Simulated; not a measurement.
Two structures of C2H8OSi, singlet, reached by relaxing down either side of one saddle point (PBE0-D4/def2-TZVP). Energies are electronic, without zero-point energy. Program: an electronic-structure code. Basis: def2-TZVPP and def2-QZVPP. Cores are frozen in the correlated methods. Extrapolation: Hartree–Fock as exp(−7.88 √X), correlation as X^−2.97. First:

Si1  (-0.178, 0.510, 0.007)
O2  (0.499, 1.338, 1.270)
C3  (1.228, 0.091, -1.134)
H4  (1.738, 0.996, -1.470)
H5  (-1.168, 1.385, -0.693)
C6  (-1.071, -1.020, 0.595)
H7  (-0.093, 1.713, 1.923)
H8  (0.866, -0.444, -2.016)
H9  (1.960, -0.543, -0.627)
H10  (-1.885, -0.769, 1.281)
H11  (-0.388, -1.697, 1.114)
H12  (-1.508, -1.559, -0.250)
(Å)

Second:

```xyz
12
angstrom
Si -0.3685 0.1000 -0.6239
O 0.4087 1.6574 0.9408
C 1.0771 -0.2201 -1.4732
H 1.2407 1.5393 0.4527
H -1.3293 1.1088 -1.1232
C -1.0631 -1.0191 0.6932
H 0.5670 1.3045 1.8236
H 1.3588 0.3461 -2.3538
H 1.7408 -1.0367 -1.2101
H -1.5811 -0.4548 1.4716
H -0.2686 -1.6125 1.1512
H -1.7825 -1.7130 0.2512
```

Which bonds change from the first to the second?

C₂H₈OSi (C[SiH](C)O) → C₂H₆Si (C=[SiH]C) + H₂O; bonds formed: O2–H4; bonds broken: Si1–O2, C3–H4.

Give the saddle point's structure and its height above each. (To be estimated.)

Computed: 75.69 kcal/mol above the first and 2.69 kcal/mol above the second (CCSD(T) at an estimated basis limit (MP2 extrapolated from triple and quadruple zeta, plus CCSD(T) − MP2 in triple zeta)).
Si1  (-0.364, 0.218, -0.490)
O2  (0.457, 1.520, 0.738)
C3  (1.161, -0.033, -1.296)
H4  (1.271, 1.190, 0.173)
H5  (-1.394, 1.128, -1.046)
C6  (-1.081, -0.997, 0.729)
H7  (0.568, 1.273, 1.667)
H8  (1.360, 0.440, -2.254)
H9  (1.720, -0.951, -1.135)
H10  (-1.731, -0.516, 1.463)
H11  (-0.288, -1.534, 1.257)
H12  (-1.678, -1.739, 0.194)
(Å)

T1 diagnostic: at most 0.013.

For scale, one of the runs: CCSD(T)/def2-TZVPP, 247 basis functions, launched by `dft run in.yaml --threads 4 --pin off --events-out ev --progress --plain --max-ram 9574MiB`. Hardware: 4 CPU threads of an AMD EPYC, shared host. Wall time 3.3 min; peak host memory 5.1 GiB.
